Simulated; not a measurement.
The gradient vanishes at this geometry of C2H5N, reached from a start meant as C2H5N.

```xyz
8

C      1.2180     0.2292    -0.0388
C     -1.2324     0.0381    -0.1313
N      0.0169    -0.3126     0.1991
H      1.2803     1.1475    -0.6136
H      2.0931    -0.2724     0.3542
H      0.0633    -1.1734     0.7471
H     -1.3929     0.9389    -0.7145
H     -2.0462    -0.5953     0.1979
```
Charge 0, spin multiplicity 1.

### Question
A frequency calculation with PBE-D3(BJ)/def2-TZVP, restricted as run follows. What does it show?

### Answer
Minimum. Harmonic wavenumbers (cm⁻¹): 330, 458, 465, 524, 653, 910 (the lowest ones). The finite-difference Hessian keeps the D3 coordination weights fixed. Another start of this set ends 142.7 kJ/mol lower at this level ([H]/N=C/C; Cs).
